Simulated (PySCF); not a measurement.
Highest harmonic wavenumber (cm⁻¹) of eight silicon and germanium compounds: PBE-D3(BJ) beside B3LYP-D3(BJ), computed with PySCF for isolated molecules in the bases named; differences from unrounded values. The eight are the first of their class met in an unordered collection, after screening for sound electronic states; none was chosen by its value. Each level has its own optimised geometry.

```
molecule                                                basis  B3LYP-D3(BJ)  PBE-D3(BJ)  difference
---------------------------------------------------  --------  ------------  ----------  ----------
C2H8O3Si, SMILES C(OC)[SiH](O)O                      def2-SVP          3872        3764        -108
Si(CCH)(Cl)(Me)2 (C4H7ClSi), SMILES C#C[Si](C)(C)Cl  def2-SVP          3455        3390         -66
C₂H₉FOSi₂, SMILES CO[Si@H](F)[SiH2]C                 def2-SVP          3135        3089         -46
CH7NOSi, SMILES N[Si@@H](C)O                         def2-SVP          3859        3745        -114
C3H5ClOSi, SMILES Cl[Si@@H]1CC=CO1                   def2-SVP          3220        3152         -68
Si(Cl)2(F)(SH) (Cl2FHSSi), SMILES F[Si](S)(Cl)Cl     def2-SVP          2662        2607         -55
Si(H)(Me)2(NH2) (C2H9NSi), SMILES C[SiH](C)N         def2-SVP          3644        3563         -81
Cl3GeHS, SMILES [SH][Ge]([Cl])([Cl])[Cl]             def2-SVP          2664        2609         -55
```

PBE-D3(BJ) lies below B3LYP-D3(BJ) in 8 and above it in 0 of the eight; the mean signed difference is -74 and the largest -114 cm⁻¹.
